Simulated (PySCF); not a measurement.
C5H5Ga (SMILES [Ga+].c1cc[cH-]c1), singlet, at a GFN2-xTB geometry (such geometries of metal compounds can be far from the true shape). Base run: M062X/3-21G (PySCF).

Input for PySCF:
```python
from pyscf import gto, scf, dft

mol = gto.M(
    atom='''
Ga    0.820468    0.078348   -0.843935
C    -0.226645   -1.091313    1.117970
C    -1.236943   -0.969814    0.147044
C    -1.527804    0.397400   -0.008801
C    -0.697268    1.120886    0.865807
C     0.106893    0.200811    1.562190
H     0.140499   -2.016411    1.534578
H    -1.776663   -1.785852   -0.307871
H    -2.328606    0.808601   -0.603606
H    -0.752564    2.181502    1.056068
H     0.773428    0.435549    2.377539
''',
    basis='3-21g',
    charge=0,
    spin=0,
    verbose=3,
)

mf = dft.RKS(mol)
mf.xc = 'm062x'
mf.kernel()
mf.analyze()
```

Variants of this job, named by their change:

```csv
change,ΔE vs base (mEh),fitting functions,dipole (D)
base,0.000,-,0.43
auxbasis = def2-svp-ri,-5393.5,437,0.50
auxbasis = def2-universal-jfit,9596.7,358,0.36
auxbasis = cc-pvqz-jkfit,-0.477,1003,0.43
auxbasis = autoaux,-3.254,668,0.41
auxbasis = even-tempered beta=3.0,-37.382,345,0.40
only_dfj = on; auxbasis = def2-universal-jfit,-4.494,358,0.43
auxbasis = cc-pvtz-jkfit,-0.507,752,0.43
auxbasis = even-tempered beta=1.6,-2.750,785,0.41
auxbasis = def2-tzvp-ri,-5913.9,614,0.48
```

A fitting set is made for a task (jfit for Coulomb, jkfit for Coulomb and exchange, ri for correlation) and for a family of orbital bases.
